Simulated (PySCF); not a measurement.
Level of theory: PBE-D3(BJ)/def2-TZVP // B3LYP-D3(BJ)/def2-SVP (PySCF). Isolated molecules, 0 K electronic values unless said otherwise. One relaxed conformer stands for a flexible species; it need not be the lowest. Excitations are Tamm–Dancoff values on a coarser integration grid. The basis has no diffuse functions, so Rydberg states are missing or too high.

Reference species (SMILES): `B[C@H]1CC[C@@H](B)CC1` (neutral, multiplicity 1).

The T1 excitation (TDA) comes out as 4.23 eV and the LUMO is -2.32 eV. The S1 oscillator strength is 0.003. The HOMO is -6.78 eV.

After one change: the T1 excitation (TDA) drops by 1.24 eV; the LUMO decreases by 1.12 eV; the S1 oscillator strength hardly moves; the HOMO rises by 0.04 eV.

Q: Name the change that produced these shifts. The new species is one of these.
A) `B[C@@H]1CCC[C@@H](B)C1`
B) `B[C@@H]1CCC[C@H](B)C1`
C) `BC1(B)CCCCC1`
D) `B[C@H]1CC[C@H](B)CC1`

A: C, `BC1(B)CCCCC1`
